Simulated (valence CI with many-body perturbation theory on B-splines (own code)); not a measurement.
# Ac L: magnetic and hyperfine properties of the levels

Level of theory: valence CI with perturbative core correlation (CI+MBPT): four valence electrons over a frozen Dirac-Fock core [Kr], a basis of 7 s, 7 p, 8 d, 6 f, 4 g, 1 h functions for each j, with the one-electron correlation potential Σ1, the two-electron term Σ2, the three-electron term Σ3, Breit, model QED; selected CI, second order for the rest, scaled by the run's own slope (own B-spline code, finite nucleus).

The last digits are not significant, and no measured levels were compared; by estimate large intervals hold to a few tenths of a per cent, small ones and those within an open d or f shell to about a per cent. Excitations out of the core, of the other parity, are not computed and may begin above about 173 eV (a cautious bound); beyond it only levels of the ground parity were kept, without lifetimes.

A/g_I is the dipole constant over the nuclear g factor μ/I (μ in nuclear magnetons, uniformly magnetised nucleus), B/Q the quadrupole constant per barn. Both hold the static response of the core; the bare values leave it out. Large factors of s and p1/2 electrons are usually good to 5 to 10 %; those of open d and f shells near neutrality can be off by tens of per cent, and small factors of p3/2, d and f electrons come from cancelling terms and can be off by a factor of two or in sign, in half-filled shells by more. B is blank for J = 1/2, where it vanishes, and for nearly pure S terms. Energies count from the lowest level. Levels with J = 0 are left out.

Levels are named by their leading jj configuration (3d3/2^4 stands for four electrons in 3d with j = 3/2), which in mixed levels can hold well under half, so a name can repeat and another be missing. Letters in brackets count levels of one name in rising energy.

```
                    Level  E (eV)      g  A/g_I (MHz)  A/g_I bare  B/Q (MHz/b)  B/Q bare
      (4d3/2^3 4d5/2) J=1   44.15  1.494        -6370       -4380        10200      9750
      (4d3/2^3 4d5/2) J=4   50.64  1.057        34700       34600         1940      1500
      (4d3/2^3 4d5/2) J=2   52.11  1.184        23300       23800        37700     36500
      (4d3/2^3 4d5/2) J=3   53.65  1.102        31200       31400        30100     29100
(4d3/2^2 4d5/2^2) J=2 [a]   92.75  1.321         5910        7060        19000     18400
(4d3/2^2 4d5/2^2) J=4 [a]   94.66  1.139        27300       27600       -15200    -15000
(4d3/2^2 4d5/2^2) J=3 [a]   95.30  1.191        21000       21600         5520      5300
    (4d3/2^2 4d5/2^2) J=5   97.56  1.083        31100       31100        29100     28000
    (4d3/2^2 4d5/2^2) J=6   99.42  1.068        33300       33300        37200     35800
    (4d3/2^2 4d5/2^2) J=1   99.85  1.045        38000       37900         6230      5970
(4d3/2^2 4d5/2^2) J=3 [b]  101.30  1.052        36300       36200         6330      6110
(4d3/2^2 4d5/2^2) J=4 [b]  102.02  1.033        35800       35600        -7190     -6810
(4d3/2^2 4d5/2^2) J=2 [b]  102.68  1.070        32900       32900        17600     17000
(4d3/2^2 4d5/2^2) J=2 [c]  109.00  0.968        44100       43600        -5970     -5850
(4d3/2^2 4d5/2^2) J=4 [c]  111.45  1.175        23800       24300        55200     53400
(4d3/2^2 4d5/2^2) J=2 [d]  117.84  1.094        32400       32500       -22900    -22000
  (4d3/2 4d5/2^3) J=4 [a]  143.38  1.178        21700       22200       -34400    -33400
  (4d3/2 4d5/2^3) J=3 [a]  143.85  1.222        15500       16200         4560      4550
  (4d3/2 4d5/2^3) J=1 [a]  146.38  1.045        29000       28800        13700     13200
      (4d3/2 4d5/2^3) J=5  147.46  1.137        26700       27000       -21800    -21200
      (4d3/2 4d5/2^3) J=6  147.99  1.085        30600       30700        43900     42700
  (4d3/2 4d5/2^3) J=2 [a]  151.23  1.058        35100       35000        27100     26100
  (4d3/2 4d5/2^3) J=3 [b]  152.28  1.086        30900       31000         6390      6400
  (4d3/2 4d5/2^3) J=1 [b]  159.37  1.391         5580        7080       -24200    -23300
  (4d3/2 4d5/2^3) J=3 [c]  159.59  1.057        33700       33600        46100     44400
  (4d3/2 4d5/2^3) J=4 [b]  160.10  1.052        34000       33900        43000     41700
  (4d3/2 4d5/2^3) J=2 [b]  161.56  1.117        28700       28900       -60300    -58300
            (4d5/2^4) J=4  197.25  1.170        21700       22100       -38600    -37200
            (4d5/2^4) J=2  201.85  1.135        22500       22800        28600     27600
```

Task: Take the isotope of mass number 227, with I = 3/2, μ = 1.1 μN and Q = 1.74 b. What is the hyperfine structure of (4d3/2^2 4d5/2^2) J=5?

Result: From the table A = 22800 MHz, B = 50700 MHz. Shifts from the centre of gravity in MHz: F = 7/2: -183000, F = 9/2: -114000, F = 11/2: 2520, F = 13/2: 184000.

The calculation behind this took 81 s on one thread of Intel Xeon at 2.3 GHz. The host was shared with other jobs, which can slow a run.
